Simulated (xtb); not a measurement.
Input for xtb:
```
$ xtb mol.xyz --gfn 2 --chrg -1 --uhf 1 --hess --json

# file mol.xyz
15

C      2.56440000    -0.11540000     0.11420000
C      1.11170000     0.17840000    -0.20530000
S      0.05090000    -0.28100000     1.21340000
C     -1.54800000     0.38980000     0.64800000
C     -2.16230000    -0.41070000    -0.48500000
H      2.88150000     0.44890000     0.98760000
H      3.19280000     0.15800000    -0.73070000
H      2.69680000    -1.17380000     0.32360000
H      0.95740000     1.24240000    -0.39360000
H      0.78340000    -0.39760000    -1.07100000
H     -1.38760000     1.43110000     0.36450000
H     -2.18300000     0.35660000     1.53280000
H     -2.26390000    -1.45350000    -0.19480000
H     -1.54650000    -0.35710000    -1.37980000
H     -3.14760000    -0.01590000    -0.72410000
```

Task: What does this run give for the total energy, partial charges in atom order, harmonic frequencies (imaginary ones negative), zero-point energy?

Result: 
The total energy is -16.9854 Eh, the partial charges in atom order is C1 -0.07, C2 0.04, S3 -0.74, C4 0.03, C5 -0.06, H6 0.02, H7 -0.02, H8 0.02, H9 -0.05, H10 -0.05, H11 -0.05, H12 -0.02, H13 0.01, H14 0.00, H15 -0.03 and the harmonic frequencies (imaginary ones negative) is -431, -292, -127, -97, -49, 159, 217, 313, 632, 665, 752, 910, 921, 978, 995, 1033, 1066, 1182, 1201, 1228, 1243, 1368, 1374, 1457, 1467, 1488, 1504, 1505, 1508, 2877, 2896, 2910, 2955, 2981, 2991, 3018, 3023, 3026, 3028 cm⁻¹. The zero-point energy is 78.4 kcal/mol, from the real modes only.

The geometry was not relaxed for this anion (gradient norm 0.117 Eh/bohr), so the five imaginary modes don't mark a saddle point, and the frequencies and zero-point energy aren't those of a minimum. The singly occupied level lies above zero, at 0.67 eV: the small basis holds an extra electron that the free molecule would not bind.
